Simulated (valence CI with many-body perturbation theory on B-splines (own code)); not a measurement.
**Forbidden lines of Bh100+**

Level of theory: valence CI with perturbative core correlation (CI+MBPT): five valence electrons over a frozen Dirac-Fock core [He], a basis of 11 s, 11 p, 10 d, 8 f, 5 g, 2 h functions for each j, with the one-electron correlation potential Σ1 (screened to all orders), the two-electron term Σ2, the three-electron term Σ3, Breit, model QED; selected single and double excitations, second order for the rest, scaled by the run's own slope (own B-spline code, finite nucleus).

The last digits are not significant, and no measured levels were compared; by estimate large intervals hold to a few tenths of a per cent, small ones and those within an open d or f shell to about a per cent. Among the levels kept, up to 5600 cm⁻¹ of a level comes from second order outside the variational space, and about a tenth of that is noise between levels of different J, which matters for small intervals.

Lines 1 to 50 of 98 in falling wavelength, among levels below 2488.4 Ry, chosen from the decays that carry over 1 % of a level's rate. Wavelengths and rates use the calculated energies. Electric multipoles are in the length gauge with retardation, E1 and E2 with the static RPA response of the core. M1 uses the relativistic operator with retardation. S is in atomic units (e²a₀⁴ for E2 and M2, e²a₀⁶ for E3), for M1 in squared Bohr magnetons. Weak lines are less certain than strong ones. Lines between different terms over intervals too small for the method are left out, as are lines whose strength nearly cancels. The highest levels of a list are the least certain.

Levels are named by their leading jj configuration (3d3/2^4 stands for four electrons in 3d with j = 3/2), which in mixed levels can hold well under half, so a name can repeat and another be missing. Letters in brackets count levels of one name in rising energy.

| λ vac (nm) | Upper | Lower | Type | A (s⁻¹) | S (a.u.) |
| --- | --- | --- | --- | --- | --- |
| 0.3640 | (2s 2p1/2^2 2p3/2 3d5/2) J=9/2 | (2s 2p1/2^2 2p3/2 3s) J=5/2 | E2 | 4.85e+10 | 2.77e-04 |
| 0.3632 | (2s^2 2p1/2 2p3/2 3d5/2) J=9/2 | (2s^2 2p1/2 2p3/2 3s) J=5/2 | E2 | 4.91e+10 | 2.77e-04 |
| 0.2540 | (2s^2 2p1/2^2 6h11/2) J=11/2 | (2s^2 2p1/2^2 4f7/2) J=7/2 | E2 | 3.14e+12 | 3.56e-03 |
| 0.2493 | (2s^2 2p1/2^2 6h9/2) J=9/2 | (2s^2 2p1/2^2 4f5/2) J=5/2 | E2 | 3.03e+12 | 2.61e-03 |
| 0.1437 | (2s^2 2p1/2 2p3/2^2) J=3/2 | (2s^2 2p1/2^2 2p3/2) J=3/2 | M1 | 5.08e+12 | 2.24e+00 |
| 0.1435 | (2s^2 2p1/2 2p3/2^2) J=5/2 | (2s^2 2p1/2^2 2p3/2) J=3/2 | M1 | 8.39e+11 | 5.51e-01 |
| 0.1435 | (2s^2 2p1/2 2p3/2^2) J=5/2 | (2s^2 2p1/2^2 2p3/2) J=3/2 | E2 | 1.71e+11 | 5.57e-06 |
| 0.1432 | (2s^2 2p1/2 2p3/2 3p3/2) J=5/2 [a] | (2s^2 2p1/2^2 3p3/2) J=3/2 | M1 | 3.18e+12 | 2.07e+00 |
| 0.1431 | (2s^2 2p1/2 2p3/2 3p3/2) J=1/2 [a] | (2s^2 2p1/2^2 3p3/2) J=3/2 | M1 | 2.37e+12 | 5.16e-01 |
| 0.1430 | (2s^2 2p1/2 2p3/2 3p3/2) J=3/2 [a] | (2s^2 2p1/2^2 3p3/2) J=3/2 | M1 | 1.28e+12 | 5.56e-01 |
| 0.1430 | (2s^2 2p1/2 2p3/2 3d5/2) J=7/2 [a] | (2s^2 2p1/2^2 3d5/2) J=5/2 | M1 | 3.06e+12 | 2.65e+00 |
| 0.1430 | (2s^2 2p1/2 2p3/2 3p1/2) J=1/2 | (2s^2 2p1/2^2 3p1/2) J=1/2 | M1 | 3.43e+12 | 7.44e-01 |
| 0.1430 | (2s^2 2p1/2 2p3/2 3p1/2) J=3/2 [a] | (2s^2 2p1/2^2 3p1/2) J=1/2 | M1 | 2.34e+12 | 1.01e+00 |
| 0.1429 | (2s^2 2p1/2 2p3/2 3d5/2) J=9/2 | (2s^2 2p1/2^2 3d5/2) J=5/2 | E2 | 9.39e+10 | 4.99e-06 |
| 0.1428 | (2s^2 2p3/2^3) J=3/2 | (2s^2 2p1/2 2p3/2^2) J=1/2 | M1 | 1.28e+12 | 5.54e-01 |
| 0.1423 | (2s^2 2p1/2 2p3/2 3p3/2) J=3/2 [b] | (2s^2 2p1/2^2 3p3/2) J=3/2 | M1 | 2.17e+12 | 9.26e-01 |
| 0.1417 | (2s^2 2p1/2 2p3/2^2) J=1/2 | (2s^2 2p1/2^2 2p3/2) J=3/2 | M1 | 2.61e+12 | 5.51e-01 |
| 0.1417 | (2s^2 2p1/2 2p3/2^2) J=1/2 | (2s^2 2p1/2^2 2p3/2) J=3/2 | E2 | 1.30e+11 | 1.33e-06 |
| 0.1412 | (2s^2 2p1/2 2p3/2 3p1/2) J=3/2 [b] | (2s^2 2p1/2^2 3p1/2) J=1/2 | M1 | 1.12e+12 | 4.66e-01 |
| 0.1411 | (2s^2 2p3/2^3) J=3/2 | (2s^2 2p1/2 2p3/2^2) J=5/2 | M1 | 1.33e+12 | 5.54e-01 |
| 0.1411 | (2s^2 2p3/2^3) J=3/2 | (2s^2 2p1/2 2p3/2^2) J=5/2 | E2 | 2.78e+11 | 5.55e-06 |
| 0.1409 | (2s^2 2p3/2^3) J=3/2 | (2s^2 2p1/2 2p3/2^2) J=3/2 | M1 | 5.26e+12 | 2.18e+00 |
| 0.1224 | (2s^2 2p1/2^2 5g9/2) J=9/2 | (2s^2 2p1/2^2 3d5/2) J=5/2 | E2 | 1.17e+13 | 2.86e-04 |
| 0.1165 | (2s^2 2p1/2^2 5g7/2) J=7/2 | (2s^2 2p1/2^2 3d3/2) J=3/2 | E2 | 1.10e+13 | 1.69e-04 |
| 0.1048 | (2s^2 2p1/2^2 6g9/2) J=9/2 | (2s^2 2p1/2^2 3d5/2) J=5/2 | E2 | 8.57e+12 | 9.68e-05 |
| 0.1004 | (2s^2 2p1/2^2 6g7/2) J=7/2 | (2s^2 2p1/2^2 3d3/2) J=3/2 | E2 | 8.18e+12 | 5.95e-05 |
| 0.06976 | (2s^2 2p1/2 2p3/2 3p1/2) J=1/2 | (2s^2 2p1/2 2p3/2^2) J=1/2 | M1 | 1.02e+12 | 2.58e-02 |
| 0.06975 | (2s^2 2p1/2 2p3/2 3p1/2) J=3/2 [a] | (2s^2 2p1/2 2p3/2^2) J=1/2 | E2 | 1.90e+12 | 1.12e-06 |
| 0.06975 | (2s^2 2p1/2 2p3/2 3p1/2) J=3/2 [a] | (2s^2 2p1/2 2p3/2^2) J=1/2 | M1 | 5.84e+11 | 2.94e-02 |
| 0.06972 | (2s^2 2p1/2 2p3/2 3p1/2) J=5/2 | (2s^2 2p1/2 2p3/2^2) J=1/2 | E2 | 4.40e+12 | 3.88e-06 |
| 0.06945 | (2s^2 2p1/2^2 3p1/2) J=1/2 | (2s^2 2p1/2^2 2p3/2) J=3/2 | E2 | 2.25e+13 | 6.50e-06 |
| 0.06945 | (2s^2 2p1/2^2 3p1/2) J=1/2 | (2s^2 2p1/2^2 2p3/2) J=3/2 | M1 | 3.08e+12 | 7.65e-02 |
| 0.06935 | (2s^2 2p1/2 2p3/2 3p1/2) J=1/2 | (2s^2 2p1/2 2p3/2^2) J=5/2 | E2 | 4.56e+12 | 1.31e-06 |
| 0.06934 | (2s^2 2p1/2 2p3/2 3p1/2) J=3/2 [a] | (2s^2 2p1/2 2p3/2^2) J=5/2 | M1 | 2.00e+12 | 9.89e-02 |
| 0.06934 | (2s^2 2p1/2 2p3/2 3p1/2) J=3/2 [a] | (2s^2 2p1/2 2p3/2^2) J=5/2 | E2 | 4.79e+11 | 2.74e-07 |
| 0.06932 | (2s^2 2p1/2 2p3/2 3p1/2) J=3/2 [b] | (2s^2 2p1/2 2p3/2^2) J=1/2 | E2 | 2.50e+12 | 1.43e-06 |
| 0.06932 | (2s^2 2p1/2 2p3/2 3p1/2) J=3/2 [b] | (2s^2 2p1/2 2p3/2^2) J=1/2 | M1 | 4.30e+11 | 2.13e-02 |
| 0.06931 | (2s^2 2p1/2 2p3/2 3p1/2) J=5/2 | (2s^2 2p1/2 2p3/2^2) J=5/2 | E2 | 1.27e+13 | 1.09e-05 |
| 0.06931 | (2s^2 2p1/2 2p3/2 3p1/2) J=5/2 | (2s^2 2p1/2 2p3/2^2) J=5/2 | M1 | 1.46e+12 | 1.08e-01 |
| 0.06929 | (2s^2 2p1/2 2p3/2 3p1/2) J=1/2 | (2s^2 2p1/2 2p3/2^2) J=3/2 | E2 | 6.85e+12 | 1.95e-06 |
| 0.06929 | (2s^2 2p1/2 2p3/2 3p1/2) J=1/2 | (2s^2 2p1/2 2p3/2^2) J=3/2 | M1 | 2.62e+12 | 6.46e-02 |
| 0.06928 | (2s^2 2p1/2 2p3/2 3p1/2) J=3/2 [a] | (2s^2 2p1/2 2p3/2^2) J=3/2 | E2 | 1.29e+13 | 7.33e-06 |
| 0.06926 | (2s^2 2p1/2 2p3/2 3p1/2) J=5/2 | (2s^2 2p1/2 2p3/2^2) J=3/2 | E2 | 3.18e+12 | 2.71e-06 |
| 0.06891 | (2s^2 2p1/2 2p3/2 3p1/2) J=3/2 [b] | (2s^2 2p1/2 2p3/2^2) J=5/2 | E2 | 1.23e+13 | 6.82e-06 |
| 0.06891 | (2s^2 2p1/2 2p3/2 3p1/2) J=3/2 [b] | (2s^2 2p1/2 2p3/2^2) J=5/2 | M1 | 4.89e+11 | 2.38e-02 |
| 0.06886 | (2s^2 2p1/2 2p3/2 3p1/2) J=3/2 [b] | (2s^2 2p1/2 2p3/2^2) J=3/2 | E2 | 1.68e+12 | 9.29e-07 |
| 0.06886 | (2s^2 2p1/2 2p3/2 3p1/2) J=3/2 [b] | (2s^2 2p1/2 2p3/2^2) J=3/2 | M1 | 1.47e+12 | 7.10e-02 |
| 0.06141 | (2s 2p1/2^2 2p3/2 3p3/2) J=7/2 | (2s 2p1/2^2 2p3/2^2) J=3/2 | E2 | 9.96e+11 | 6.21e-07 |
| 0.06084 | (2s^2 2p1/2 2p3/2 3p3/2) J=3/2 [b] | (2s^2 2p1/2 2p3/2^2) J=1/2 | E2 | 5.27e+12 | 1.57e-06 |
| 0.06084 | (2s 2p1/2^2 2p3/2 3p3/2) J=7/2 | (2s 2p1/2^2 2p3/2^2) J=5/2 | E2 | 9.41e+12 | 5.60e-06 |

Time and hardware: the calculation behind this took 92 s of wall time on one thread of Intel Xeon Platinum 8559C (Emerald Rapids). The host was shared with other jobs, which can slow a run.
